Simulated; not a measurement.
All-electron atom: At6+ in [Xe] 4f14 5d10 6s1 (the NIST ground configuration). All-electron calculation, Dirac Kohn-Sham, relativistic LDA (MacDonald-Vosko exchange, VWN5 correlation), spin-unpolarised, spherical densities, finite nucleus; Fermi nuclear charge, rms radius 5.5391 fm. Program: a radial shooting solver on a logarithmic mesh with Libxc functionals.

Spin-orbit splittings of the eigenvalues, e(l+1/2) - e(l-1/2), with zeta = 2 splitting/(2l+1) and mean radii in bohr:

\begin{tabular}{lrrrrr}
shell & occ. & splitting (eV) & zeta (eV) & <r> j=l-1/2 & <r> j=l+1/2 \\ \hline
2p & 6 & 2562 & 1708 & 0.05219 & 0.06143 \\
3p & 6 & 578.2 & 385.5 & 0.1565 & 0.1732 \\
3d & 10 & 122.4 & 48.95 & 0.1500 & 0.1551 \\
4p & 6 & 144.8 & 96.52 & 0.3642 & 0.3993 \\
4d & 10 & 27.17 & 10.87 & 0.4005 & 0.4115 \\
4f & 14 & 6.498 & 1.857 & 0.4146 & 0.4205 \\
5p & 6 & 30.00 & 20.00 & 0.8331 & 0.9167 \\
5d & 10 & 4.114 & 1.645 & 1.076 & 1.108 \\
6p & 0 & 5.779 & 3.852 & 1.904 & 2.058 \\
\end{tabular}

The run behind this needed 0.13 s on one thread (processor not recorded).
